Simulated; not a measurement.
A set of 12 reactions (group exchange), with CCSD(T)/CBS values in kJ/mol:

| reaction | ΔE |
| --- | --- |
| `N[CH2][InH2]` + CH₃OH → `OC[CH2][InH2]` + NH₃ | -93.3 |
| `S[SiH]1BO1` + `NC(O)S[SiH3]` → `[SiH3][SiH]1BO1` + `NC(O)SS` | 142.4 |
| `O=COC[SiH2]S` + `BC` → `BC[SiH2]S` + `COC=O` | -36.2 |
| `CBC(C)Cl` + `[CH3][GaH][F]` → `C[BH][GaH][CH3]` + `CC(F)Cl` | 203.8 |
| `F[SiH2]C[TeH]` + `FC#CS` → `SC#C[TeH]` + `FC[SiH2]F` | -42.2 |
| `O[Si@H](Cl)C[Si@@H](O)F` + `C#C[SiH](Cl)Cl` → `O[SiH](Cl)C#C[SiH](Cl)Cl` + `C[SiH](O)F` | -14.9 |
| `O[SiH](O)O[SiH](O)F` + `BC` → `BC[SiH](O)F` + `O[SiH](O)O` | 118.2 |
| `[SiH3]O[SiH2][SiH3]` + `CCNCF` → `FC[SiH2]O[SiH3]` + `CCN[SiH3]` | -56.3 |
| `C/C([SiH3])=C\N` + `CCNCF` → `FCNC[SiH3]` + `CC(C)=CN` | 20.7 |
| `O[SiH](F)[SeH]` + `C#C` → `C#C[SeH]` + `O[SiH2]F` | 112.7 |
| `[CH3][AlH2]` + `BC=C` → `B[C](=C)[AlH2]` + CH₄ | -9.9 |
| `C[C](C)(C)[Ge]([F])([F])[C](C)(C)C` + `CCF` → `C[C](C)(C)[Ge]([F])([F])[F]` + `CCC(C)(C)C` | -118.4 |

Calculated with an electronic-structure code (gas phase, PBE0-D4/def2-TZVP geometries, no zero-point term in ΔE). CCSD(T)/CBS is the MP2 limit (def2-TZVPP, def2-QZVPP) plus CCSD(T) − MP2 in def2-TZVPP, frozen cores. This one scheme is used for every species. Functionals use def2-TZVPP. B3LYP here is the variant with VWN-RPA as its local correlation; programs differ in this. def2 core potentials past Kr. For Ga, Ge, In, Se, Te outer-core shells are correlated without core-valence functions, which leaves a few kJ/mol of doubt a bond. Scalar relativity is left out up to krypton. Each species was taken in one conformer, which may not be the lowest. Close contacts that the SMILES don't draw, and that count in the energies: In···O 2.48 Å in `OC[CH2][InH2]`; Cl···B 2.30 Å in `CBC(C)Cl`.

(1) Give the mean, mean absolute and largest difference (level minus CCSD(T)/CBS, kJ/mol) for: PBE-D4, PBE0-D4, ωB97M-V, PBE, r2SCAN, PBE0, B3LYP, HF/def2-TZVPP, MP2/def2-TZVPP, CCSD(T)/def2-TZVPP, MP2/def2-QZVPP, SCS-MP2/def2-QZVPP, HF/CBS(def2), CCSD/CBS(def2). (An estimate is asked.)

The largest T1 diagnostic in the set is 0.017, for `[SiH3][SiH]1BO1` (customary mark 0.02).

CCSD(T)/CBS is a level of theory with its own doubt, and the functionals carry their triple-zeta basis error, so these figures describe this set and don't rank the functionals.

## Answers

(1) Computed: 
```
             level  mean  mean absolute  largest
            PBE-D4  -0.3            8.8    -21.7
           PBE0-D4   0.7            5.9     15.6
           ωB97M-V   1.0            2.2      5.7
               PBE  -1.8            9.7    -21.6
            r2SCAN  -0.4            3.3      8.2
              PBE0  -0.6            6.6     14.9
             B3LYP  -1.6            6.8     20.6
     HF/def2-TZVPP  -0.2           10.5     24.0
    MP2/def2-TZVPP  -0.6            5.7     16.7
CCSD(T)/def2-TZVPP  -0.6            2.1     -8.3
    MP2/def2-QZVPP  -0.3            5.4     16.8
SCS-MP2/def2-QZVPP  -1.1            5.8     10.1
      HF/CBS(def2)  -0.4           11.2     25.0
    CCSD/CBS(def2)   0.2            1.7      3.4
```

Wall times of runs on species here (4 to 29 atoms): PBE-D4/def2-TZVPP single point (46 runs), 0.3 to 13 s each on 2 to 11 threads, plus one NVIDIA H100 GPU for 7 of the runs; B97M-V/def2-TZVPP single point (36 runs), 0.85 to 23 s each on 2 to 11 threads, plus one NVIDIA H100 GPU for 4 of the runs; wB97M-V/def2-TZVPP single point (46 runs), 0.9 to 28 s each on 2 to 11 threads, plus one NVIDIA H100 GPU for 7 of the runs; MP2/def2-QZVPP single point (39 runs), 4.4 to 70 s each on 2 to 11 threads, plus one NVIDIA H100 GPU for 7 of the runs; PBE0-D4/def2-TZVP relaxation (46 runs), 0.85 s to 3.1 min each on 2 to 11 threads, plus one NVIDIA H100 GPU for 7 of the runs; PBE0-D4/def2-TZVP vibrational analysis (33 runs), 1.7 s to 6.8 min each on 2 to 4 threads, plus one NVIDIA H100 GPU for one of the runs. They ran on various AMD EPYC, Arm Neoverse and Intel Xeon processors (where recorded). Some hosts and some GPUs were shared, and the program was a development build.
